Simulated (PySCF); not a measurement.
The bridging unit E of a thiophene-heterole dimer is swapped. Isolated molecules, 0 K electronic values unless said otherwise. One relaxed conformer stands for each flexible species; it need not be the lowest. Strings in code marks are SMILES.

Method: ωB97X-D3(BJ)/def2-TZVP // PBE0-D3(BJ)/def2-SVP (PySCF). Excitations are Tamm–Dancoff values on a coarser integration grid. The basis has no diffuse functions, so Rydberg states are missing or too high.

A: E = [NH] (`c1ccc(-c2ccc[nH]2)s1` (N–C–C–S torsion 0°))
B: E = [Si](F)(F) (`F[Si]1(F)C=CC=C1c1cccs1` (Si–C–C–S torsion 180°))
C: E = [GeH2] (`[GeH2]1[CH]=CC=[C]1c1cccs1` (Ge–C–C–S torsion 180°))
D: E = C(=C) (`C=C1C=CC=C1c1sccc1` (C–C–C–S torsion 143°))

**Question.** A design calls for the highest hole reorganisation energy (four-point) in this set. Which member fits?

**Answer.** D (0.687 eV); next is B (0.526 eV).
